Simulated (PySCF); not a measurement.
C2HBCl2, SMILES C#CB(Cl)Cl. Heavy atoms are numbered as in [B:1]([C:2]#[CH:3])([Cl:5])[Cl:6]. Hydrogens are named by the atom that carries them.

Coordinates come from a PBE-D3(BJ)/def2-SVP optimisation.

These are B3LYP/def2-TZVP run with PySCF values and carry that method's errors.

ESP charges are fitted to the potential on shells at 1.4 to 2.0 van der Waals radii. Atomic charges (e), one atom of each kind:

```json
[
 {"atom": "B1", "ESP fit": "(withheld)", "Löwdin": "-1.28", "IAO": "0.16", "meta-Löwdin": "0.13"},
 {"atom": "C2", "ESP fit": "0.04", "Löwdin": "-0.04", "IAO": "-0.15", "meta-Löwdin": "-0.11"},
 {"atom": "C3 (CH)", "ESP fit": "(withheld)", "Löwdin": "-0.01", "IAO": "-0.14", "meta-Löwdin": "-0.11"},
 {"atom": "H on C3", "ESP fit": "(withheld)", "Löwdin": "0.14", "IAO": "0.21", "meta-Löwdin": "0.18"},
 {"atom": "Cl5", "ESP fit": "-0.07", "Löwdin": "0.60", "IAO": "-0.04", "meta-Löwdin": "-0.04"}
]
```

Fill in the missing entries. (The exact figures need the calculation; the answer reports its results.)


- B1, ESP fit: 0.17
- C3 (CH), ESP fit: -0.39
- H on C3, ESP fit: 0.32

Computed Mayer and Wiberg (Löwdin basis) orders of the bonds:
```csv
bond,Mayer,Wiberg
B1–C2,1.12,1.33
C2–C3,2.89,2.82
B1–Cl5,1.32,2.14
B1–Cl6,1.32,2.14
```
